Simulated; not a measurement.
Lr14+, configuration [Hg] 5f8 6d1 (not the ground configuration). Calculated with a radial shooting solver on a logarithmic mesh with Libxc functionals: scalar-relativistic Kohn-Sham, PBEsol, spin-polarised, spherical densities, point nucleus; open shells are filled with parallel spins first (spin-orbit coupling, left out, can overturn this in heavy ions).

Normalised radial functions P(r) = r R(r), r in bohr:

```
   r/bohr * 6d up (the largest magnitude, 0.944, reaches the edge; | marks zero)
0.0006522                             *
 0.001005                             *
 0.001547                             *
 0.002384                             *
 0.003672                             *
 0.005701                             *
 0.008781                             *
  0.01353                             |*
  0.02083                             | *
  0.03209                             |   *
  0.04943                             |      *
  0.07614                             |        *
   0.1173                             |  *
   0.1807                    *        |
   0.2783                    *        |
   0.4286                             |           *
   0.6656                             |           *
    1.025         *                   |
    1.579  *                          |
    2.432                      *      |
    3.747                             *
```

6d up: eigenvalue -194.92 eV, 3 radial nodes at r = 0.132, 0.340, 0.795 bohr, <r> = 1.39 bohr, 90 % of the charge inside 1.94 bohr.

Cost: the run behind this took 0.44 s on one thread (processor not recorded).
